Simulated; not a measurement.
Values are calculated unless marked as measured or tabulated.
The berkelium ion Bk5+, 92 electrons, occupied as [Rn] 5f6.

Level of theory: non-relativistic Kohn-Sham, LDA (Slater exchange, Perdew-Wang correlation), spin-polarised, spherical densities, point nucleus; open shells are filled with parallel spins first (spin-orbit coupling, left out, can overturn this in heavy ions); relativity is left out, which matters for an element this heavy (a radial shooting solver on a logarithmic mesh with Libxc functionals).

Energy parts (eV):
| part | energy |
|---|---|
| total | -791530.58 |
| kinetic | 791327.22 |
| electron-nucleus | -1872353.56 |
| Hartree | 302063.39 |
| exchange-correlation | -12567.64 |

Orbitals (lengths in bohr, moments of r in powers of bohr):
[
 {"orbital": "1s up", "occ.": "1", "eigenvalue (eV)": "-112135.2", "<1/r>": "96.40"},
 {"orbital": "1s down", "occ.": "1", "eigenvalue (eV)": "-112135.2", "<1/r>": "96.40"},
 {"orbital": "2s up", "occ.": "1", "eigenvalue (eV)": "-19715.58", "<1/r>": "22.91"},
 {"orbital": "2s down", "occ.": "1", "eigenvalue (eV)": "-19715.44", "<1/r>": "22.91"},
 {"orbital": "2p up", "occ.": "3", "eigenvalue (eV)": "-19116.16", "<1/r>": "22.97"},
 {"orbital": "2p down", "occ.": "3", "eigenvalue (eV)": "-19116.08", "<1/r>": "22.97"},
 {"orbital": "3s up", "occ.": "1", "eigenvalue (eV)": "-5104.061", "<1/r>": "9.064"},
 {"orbital": "3s down", "occ.": "1", "eigenvalue (eV)": "-5102.912", "<1/r>": "9.064"},
 {"orbital": "3p up", "occ.": "3", "eigenvalue (eV)": "-4806.425", "<1/r>": "9.035"},
 {"orbital": "3p down", "occ.": "3", "eigenvalue (eV)": "-4805.353", "<1/r>": "9.035"},
 {"orbital": "3d up", "occ.": "5", "eigenvalue (eV)": "-4248.462", "<1/r>": "8.993"},
 {"orbital": "3d down", "occ.": "5", "eigenvalue (eV)": "-4247.634", "<1/r>": "8.994"},
 {"orbital": "4s up", "occ.": "1", "eigenvalue (eV)": "-1369.707", "<1/r>": "4.147"},
 {"orbital": "4s down", "occ.": "1", "eigenvalue (eV)": "-1369.059", "<1/r>": "4.148"},
 {"orbital": "4p up", "occ.": "3", "eigenvalue (eV)": "-1229.676", "<1/r>": "4.076"},
 {"orbital": "4p down", "occ.": "3", "eigenvalue (eV)": "-1229.005", "<1/r>": "4.076"},
 {"orbital": "4d up", "occ.": "5", "eigenvalue (eV)": "-967.3720", "<1/r>": "3.935"},
 {"orbital": "4d down", "occ.": "5", "eigenvalue (eV)": "-966.6305", "<1/r>": "3.936"},
 {"orbital": "4f up", "occ.": "7", "eigenvalue (eV)": "-601.6979", "<1/r>": "3.720"},
 {"orbital": "4f down", "occ.": "7", "eigenvalue (eV)": "-600.6907", "<1/r>": "3.720"},
 {"orbital": "5s up", "occ.": "1", "eigenvalue (eV)": "-350.4197", "<1/r>": "1.969"},
 {"orbital": "5s down", "occ.": "1", "eigenvalue (eV)": "-346.5997", "<1/r>": "1.973"},
 {"orbital": "5p up", "occ.": "3", "eigenvalue (eV)": "-294.0484", "<1/r>": "1.882"},
 {"orbital": "5p down", "occ.": "3", "eigenvalue (eV)": "-290.1192", "<1/r>": "1.887"},
 {"orbital": "5d up", "occ.": "5", "eigenvalue (eV)": "-194.0943", "<1/r>": "1.691"},
 {"orbital": "5d down", "occ.": "5", "eigenvalue (eV)": "-189.9934", "<1/r>": "1.695"},
 {"orbital": "5f up", "occ.": "6", "eigenvalue (eV)": "-75.8698", "<1/r>": "1.290"},
 {"orbital": "5f down", "occ.": "0", "eigenvalue (eV)": "-71.9359", "<1/r>": "1.280"},
 {"orbital": "6s up", "occ.": "1", "eigenvalue (eV)": "-94.3557", "<1/r>": "0.8860"},
 {"orbital": "6s down", "occ.": "1", "eigenvalue (eV)": "-91.9757", "<1/r>": "0.8728"},
 {"orbital": "6p up", "occ.": "3", "eigenvalue (eV)": "-76.7365", "<1/r>": "0.8083"},
 {"orbital": "6p down", "occ.": "3", "eigenvalue (eV)": "-74.7795", "<1/r>": "0.7938"},
 {"orbital": "6d up", "occ.": "0", "eigenvalue (eV)": "-49.3184", "<1/r>": "0.6454"},
 {"orbital": "6d down", "occ.": "0", "eigenvalue (eV)": "-48.2085", "<1/r>": "0.6309"},
 {"orbital": "7s up", "occ.": "0", "eigenvalue (eV)": "-38.1216", "<1/r>": "0.4392"},
 {"orbital": "7s down", "occ.": "0", "eigenvalue (eV)": "-37.6727", "<1/r>": "0.4355"}
]

The highest occupied level is 6p down at -74.780 eV. For comparison, the ionisation energy in NIST's Atomic Spectra Database is 70 eV (theoretical). In exact Kohn-Sham theory the highest level is minus the ionisation energy, but local and semilocal functionals leave it too shallow, through self-interaction and a potential that decays too fast; potentials with the right tail come closer. The spin density at the nucleus is -0.482 e/bohr^3 (1s 0.001, 2s -0.587, 3s -0.804, 4s -0.466, 5s -3.363, 6s 4.736). The electron density at the nucleus is 6.592e+05 e/bohr^3. The density falls to 0.001 e/bohr^3 at r = 3.21 bohr. Summed over all electrons, <r^2> = 44.97 bohr^2, which gives a Langevin (diamagnetic) susceptibility term of -35.6 x 10^-6 cm^3/mol. Virial ratio -V/T = 2.00026.

The calculation behind this took 0.24 s of wall time on one thread (processor not recorded).
